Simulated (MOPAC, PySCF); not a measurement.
C10H9BO, SMILES `Oc1ccc2cc(B)cc-2cc1`, neutral singlet in the gas phase. 

Cartesian coordinates (Å):
```xyz
21

B     -4.0271    -0.3149     0.1054
C     -2.5022    -0.1848     0.0790
C     -1.7200     0.7240     0.8429
C     -0.3667     0.5420     0.5449
C      0.7028     1.2531     1.0993
C      2.0618     1.1381     0.8623
C      2.7297     0.2603    -0.0136
O      4.0623     0.4134    -0.0008
C      2.1857    -0.7187    -0.8657
C      0.8548    -1.0642    -1.0564
C     -0.2935    -0.5413    -0.4625
C     -1.6100    -0.9503    -0.7136
H     -4.6931     0.3974     0.8246
H     -4.5859    -1.1320    -0.5933
H     -2.1147     1.4519     1.5532
H      0.4202     2.0167     1.8321
H      2.7314     1.8030     1.4124
H      4.4679    -0.2091    -0.6153
H      2.9180    -1.2811    -1.4563
H      0.6799    -1.8669    -1.7812
H     -1.9015    -1.7366    -1.4115
```
Charge 0, spin multiplicity 1.

All levels are single points at this geometry (PBE0-D3(BJ)/def2-SVP); Pople sets use spherical d functions. Orbital energies aren't observables, and empty levels follow the basis.

```
level                            HOMO (eV)  LUMO (eV)  gap (eV)  dipole (D)  vertical IE, Delta-SCF (eV)
-------------------------------  ---------  ---------  --------  ----------  ---------------------------
ωB97X-D3(BJ)/def2-TZVP in PySCF      -7.81      -0.70      7.10        4.72                         7.38
B3LYP/3-21G in PySCF                 -5.46      -2.35      3.10        5.18                            –
B3LYP/6-311+G** in PySCF             -5.75      -2.72      3.03        4.56                            –
B3LYP/6-31G* in PySCF                -5.37      -2.31      3.06        4.84                         7.13
BP86/6-31G* in PySCF                 -4.86      -3.00      1.86        5.17                            –
M06-2X/6-31G* in PySCF               -6.55      -1.54      5.01        4.58                            –
PBE/6-31G* in PySCF                  -4.77      -2.91      1.85        5.20                         7.18
SVWN5/6-31G* in PySCF                -4.95      -3.13      1.82        5.27                         7.43
HF/6-31G* in PySCF                   -7.10       1.09      8.19        4.31                            –
HF/STO-3G in PySCF                   -5.10       3.70      8.81        4.30                            –
AM1 in MOPAC                         -8.06      -1.22      6.85        3.50                            –
PM3 in MOPAC                         -8.22      -1.58      6.64        4.99                            –
PM6 in MOPAC                         -8.30      -1.30      7.00        3.60                            –
```
